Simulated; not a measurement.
Question: Valence configurations of neutral bohrium (all share [Rn]). All-electron calculation, Dirac Kohn-Sham, PBE, spin-unpolarised, spherical densities, finite nucleus; open shells fill j = l - 1/2 first; Fermi nuclear charge, rms radius 5.97 fm (estimated from 0.836 A^(1/3) + 0.57 fm). Program: a radial shooting solver on a logarithmic mesh with Libxc functionals. Order these by energy: 5f13 6d6 7s2; 5f14 6d6 7s1; 5f14 6d4.5 7s2 7p0.5; 5f13.5 6d4.5 7s2 7p1; 5f13.5 6d5.5 7s2; 5f13.5 6d5 7s2 7p0.5; 5f14 6d4.5 7s1.5 7p1; 5f14 6d5 7s2; 5f13 6d5 7s2 7p1; 5f14 6d5 7s1.5 7p0.5.

Answer: From the lowest, in eV above it: 5f14 6d5 7s2 0.000; 5f14 6d4.5 7s2 7p0.5 0.700; 5f14 6d5 7s1.5 7p0.5 2.435; 5f14 6d4.5 7s1.5 7p1 3.226; 5f14 6d6 7s1 3.712; 5f13.5 6d5.5 7s2 15.354; 5f13.5 6d5 7s2 7p0.5 16.257; 5f13.5 6d4.5 7s2 7p1 17.371; 5f13 6d6 7s2 31.903; 5f13 6d5 7s2 7p1 34.341. NIST lists [Rn] 5f14 6d5 7s2 as the ground configuration; this level of theory agrees among the configurations tried. The energies are those of spherical spin-averaged densities, not of single terms.

Timing: 10 timed runs behind this took 0.23 to 0.26 s of wall time each (median 0.25 s), on one thread (processor not recorded).
